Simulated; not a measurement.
Input (B2PLYP/def2-TZVPD):

Input:
```yaml
crystal:
  periodic: [false, false, false]
  atoms:
    - {symbol: Te, position_ang: [-0.00000000, 0.00000000, -0.00000000]}
    - {symbol: H, position_ang: [1.73838604, 0.01355639, 0.01815586]}
    - {symbol: H, position_ang: [-1.73838604, -0.01355639, -0.01815586]}
    - {symbol: H, position_ang: [-0.01350383, 1.73847378, -0.00509791]}
    - {symbol: H, position_ang: [0.01350383, -1.73847378, 0.00509791]}
    - {symbol: H, position_ang: [-0.01819499, 0.00495645, 1.73843142]}
    - {symbol: H, position_ang: [0.01819499, -0.00495645, -1.73843142]}
basis:
  gaussian:
    orbitals: def2-TZVPD
hamiltonian:
  xc: {name: B2PLYP}
total_charge: 1
magnetization: {spin_polarized: true, initial_magnetization: 1}
correlation: {electrons: outside_noble_gas}
```

Output:

```
Functional definition: B2PLYP
integrals: 0.09 GiB planned
992 factors; integrals over basis functions are off by at most 1.1e-3 eV
mean field: 0.55 GiB planned
mean field evaluation 1: about -7365.2729 eV, gradient 6.7e0 eV
mean field evaluation 2: about -7365.2811 eV, gradient 6.7e0 eV
mean field evaluation 4: about -7365.8389 eV, gradient 1.5e0 eV
mean field evaluation 8: about -7365.8837 eV, gradient 2.5e-1 eV
mean field evaluation 16: about -7365.9073 eV, gradient 4.3e-2 eV
mean field evaluation 32: about -7365.9075 eV, gradient 6.5e-6 eV
mean field -7365.90754139 eV, -270.6921093545 hartree, gradient 6.3e-6 eV, S^2 0.867666; 2 other end points of the search recorded, 0 dependent functions left out
9 core orbitals not correlated
reference -7365.90770649 eV, -270.6921154218 hartree; 6, 5 occupied and 98, 99 virtual orbitals, 992 factors
second order -6.44247342 eV of doubles, -0.00000000 eV of singles
Total energy: -7367.64717431 eV, -270.7560396852 hartree
```

This state (charge 1, doublet) is run at the relaxed geometry of the species with charge 0 and multiplicity 1.

The determinant is spin-contaminated: <S^2> is 0.87 against 0.75 for a pure state.
